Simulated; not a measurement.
Method: scalar-relativistic Kohn-Sham, PBE, spin-unpolarised, spherical densities, finite nucleus; Fermi nuclear charge, rms radius of each element as measured or else 0.836 A^(1/3) + 0.57 fm; computed with a radial shooting solver on a logarithmic mesh with Libxc functionals. Each species is in its NIST ground configuration. Rank Se, S, O, Te, Po by mean radius of the outermost orbital (bohr), largest first.

Answer. Po 2.82, Te 2.67, Se 2.30, S 2.07, O 1.27.

Timing: 10 timed runs behind this needed 0.04 to 0.17 s of wall time each (median 0.095 s), on one thread (processor not recorded).
